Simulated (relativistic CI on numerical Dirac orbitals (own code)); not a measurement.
Method of calculation: Dirac-Coulomb-Breit CI, KLI orbitals optimised for each configuration, model QED, unscaled Slater integrals (own radial code, finite nucleus).

Configurations in the expansion (outside the closed core [Ne]): 3s²3p⁶3d⁶, 3s²3p⁵3d⁷, 3s²3p⁴3d⁸, 3s3p⁶3d⁷, 3p⁶3d⁸, 3s3p⁵3d⁸, 3s²3p⁶3d⁵4s, 3s²3p⁶3d⁵4p, 3s²3p⁴3d⁷4s, 3s²3p⁶3d⁵4d, 3s²3p⁴3d⁷4p, 3s²3p⁵3d⁶4s, 3s²3p⁶3d⁵4f, 3s²3p⁴3d⁷4d, 3s3p⁵3d⁷4s, 3s²3p⁵3d⁶4p, 3s²3p⁵3d⁶4d, 3s²3p⁶3d⁴4s², 3s3p⁶3d⁶4s, 3p⁶3d⁷4s, 3s²3p⁶3d⁵5s, 3p⁶3d⁷4p, 3p⁶3d⁷4d, 3s3p⁶3d⁵4s². Levels of other configurations are missing.

At this charge energies of transitions that change n are usually good to better than 1 %, and those within a shell (Δn = 0) to a few per cent.

Outline of the computed level scheme of At LXII. Lowest level of each configuration: 3s²3p⁶3d⁶ ³F4 at 0.000 eV; 3s²3p⁵3d⁷ ⁵G°6 at 517.392 eV.

Some strong electric-dipole decays among the lowest 45 levels: 3s²3p⁵3d⁷ ³D°3 → 3s²3p⁶3d⁶ ³F4 (3.4e+12 s⁻¹); 3s²3p⁵3d⁷ ³F°4 → 3s²3p⁶3d⁶ ³F4 (2.7e+12 s⁻¹); 3s²3p⁵3d⁷ ³P°2 → 3s²3p⁶3d⁶ ³P2 (1.5e+12 s⁻¹); 3s²3p⁵3d⁷ ¹P°1 → 3s²3p⁶3d⁶ ³P2 (1.2e+12 s⁻¹); 3s²3p⁵3d⁷ ³D°3 → 3s²3p⁶3d⁶ ³P2 (8.7e+11 s⁻¹); 3s²3p⁵3d⁷ ³G°5 → 3s²3p⁶3d⁶ ³F4 (4.8e+11 s⁻¹); 3s²3p⁵3d⁷ ¹P°1 → 3s²3p⁶3d⁶ ³P0 (4.4e+11 s⁻¹); 3s²3p⁵3d⁷ ³D°3 → 3s²3p⁶3d⁶ ³P2 (2.7e+11 s⁻¹).

LS names give the leading component of a level, which can be under half, so a name can repeat, a term be missing and a line seem to break the LS rules.

Timing: the calculation behind this took 26 s of wall time on one thread (processor not recorded).
